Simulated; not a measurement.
`SC1N=[C]1[GaH2]` + `[OH][GeH3]` → `[GaH2][O][GeH3]` + `SC1C=N1` at 500 K and 1 bar (ligand exchange at a Ga–C bond).

Computed with an electronic-structure code on PBE0-D4/def2-TZVP structures; ΔE is electronic, products minus reactants. CCSD(T)/CBS is the MP2 limit (def2-TZVPP, def2-QZVPP) plus CCSD(T) − MP2 in def2-TZVPP, frozen cores. For Ga, Ge outer-core shells are correlated without core-valence functions, which leaves a few kJ/mol of doubt a bond. Scalar relativity is left out up to krypton. Each species was taken in one conformer, which may not be the lowest. Close contacts that the SMILES don't draw, and that count in the energies: Ga···S 2.84 Å in `SC1N=[C]1[GaH2]`.

```json
{"species": "`SC1N=[C]1[GaH2]`", "CCSD(T)/CBS energy (Eh)": "-2454.81646", "H − E (kJ/mol)": "172.4", "S (J/(mol·K))": "413.3"}
{"species": "`[OH][GeH3]`", "CCSD(T)/CBS energy (Eh)": "-2153.69723", "H − E (kJ/mol)": "124.0", "S (J/(mol·K))": "309.0"}
{"species": "`[GaH2][O][GeH3]`", "CCSD(T)/CBS energy (Eh)": "-4078.25260", "H − E (kJ/mol)": "147.6", "S (J/(mol·K))": "397.0"}
{"species": "`SC1C=N1`", "CCSD(T)/CBS energy (Eh)": "-530.29347", "H − E (kJ/mol)": "148.6", "S (J/(mol·K))": "329.3"}
```

H − E and S are ideal-gas, rigid-rotor, harmonic terms from PBE0-D4/def2-TZVP, for one conformer and one mirror image of each species. 1 Eh = 2625.50 kJ/mol, R = 8.31446 J/(mol·K).

**Question.** By hand: ΔE, ΔH, ΔS and ΔG.

**Answer.** ΔE = (-4078.25260) + (-530.29347) − (-2454.81646) − (-2153.69723) = -0.03238 Eh = -85.0 kJ/mol. Δ(H − E) = 147.6 + 148.6 − 172.4 − 124.0 = -0.2, so ΔH = -85.2 kJ/mol. ΔS = 397.0 + 329.3 − 413.3 − 309.0 = 4.0 J/(mol·K). ΔG = -85.2 − 500 × (4.0)/1000 = -87.2 kJ/mol.

**Question.** By hand: the equilibrium constant, and the temperature at which ΔG would vanish if ΔH and ΔS stayed fixed.

**Answer.** log₁₀ K = −ΔG/(RT ln 10) = 9.1. ΔH and −TΔS have one sign here, so there is no such temperature. One of them is within its doubt of zero, so this could turn.

The number of gas molecules stays the same, so ΔS is small and ΔH decides. A doubt of 5 kJ/mol in ΔE shifts log₁₀ K by 0.5 here. Other conformers and mirror images would add mixing entropy, several J/(mol·K) or more a flexible species. Modes under 60 cm⁻¹, often nearly free rotors, make the harmonic entropy too high. These are equilibria of isolated gas molecules and say nothing of rates. Largest T1 diagnostic: 0.014 (customary marks: 0.02 for closed shells, 0.045 for open ones).

Wall times of runs on species here (6 to 9 atoms): PBE0-D4/def2-TZVPP single point (4 runs), 0.4 to 2.3 s each on 2 to 4 threads; MP2/def2-QZVPP single point (3 runs), 14 to 16 s each on 2 to 4 threads; PBE0-D4/def2-TZVP relaxation (4 runs), 2.2 to 37 s each on 2 to 4 threads; CCSD(T)/def2-QZVPP single point, 29 s on 4 threads; CCSD(T)/def2-TZVPP single point (4 runs), 2.5 to 62 s each on 2 to 4 threads; PBE0-D4/def2-TZVP vibrational analysis (4 runs), 11 to 85 s each on 2 to 4 threads. They ran on various Arm Neoverse and Intel Xeon processors. The hosts were shared, and the program was a development build.
